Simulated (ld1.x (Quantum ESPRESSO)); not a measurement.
# Co: TM pseudisation with PBE, non-relativistic reference atom.

cobalt (Co), norm-conserving Troullier–Martins (Kleinman–Bylander form), made with ld1.x (Quantum ESPRESSO) 7.5 (PBE, non-relativistic). Core [Ne], reference 3s2 3p6 3d7 4s2 4p0. Waves: 3s (bound): rc 1.20 bohr; 3p (bound): rc 0.70 bohr; 3d (bound): rc 1.25 bohr. Local part: the d channel. Core correction: Bessel-smoothed model core, default radius (core density twice the valence density).

Occupied shells without a wave of their own: 4s. They enter only through the test configuration that unscreens the potential, and ld1.x also counts them in the model core charge.

All-electron outer shells of the reference configuration (PBE, non-relativistic, ld1.x):

| shell | level (eV) | outermost node (bohr) | outermost maximum (bohr) |
| --- | --- | --- | --- |
| 2p | -766.56 | – | 0.17 |
| 3s | -99.89 | 0.32 | 0.67 |
| 3p | -65.10 | 0.29 | 0.68 |
| 3d | -8.51 | – | 0.66 |
| 4s | -5.36 | 0.97 | 2.35 |
| 4p | -1.31 | 1.05 | 3.25 |

Q: Does the generator finish with these settings?

A: Yes, a potential is produced.

Q: Estimate the cutoffs (Ry, on a coarse ladder) from which the occupation-weighted sum of valence levels, in a spherical-Bessel basis at the reference potential, stays within 10 and 1 mRy of its value at 400 Ry.

A: 160 Ry and 300 Ry.

Q: What does a ghost test show?

A: No extra level below or beside the all-electron valence levels (s, p, d, f tested).

Q: Tests: 3s2 3p6 3d7 4s1 4p0; 3s2 3p6 3d7 4s0 4p0; 3s2 3p6 3d6 4s0 4p0; 3s2 3p5 3d7 4s2 4p0; 3s2 3p6 3d7 4s1.5 4p0; 3s2 3p6 3d8 4s1 4p0; 3s2 3p6 3d6 4s2 4p0. Which has the largest error in its energy relative to the reference configuration, and how large is it?

A: 3s2 3p6 3d6 4s0 4p0, with -4123 meV (all-electron minus pseudo) on +61.52 eV.

ld1.x takes every shell without a wave as core, so the model core holds the 4s electrons as well and exchange and correlation see them twice. This cancels in the reference configuration, but the file is broken for other ones, and its errors say nothing about a proper core correction.

Run time: the calculation behind this needed 2.8 s of wall time on one thread (processor not recorded).
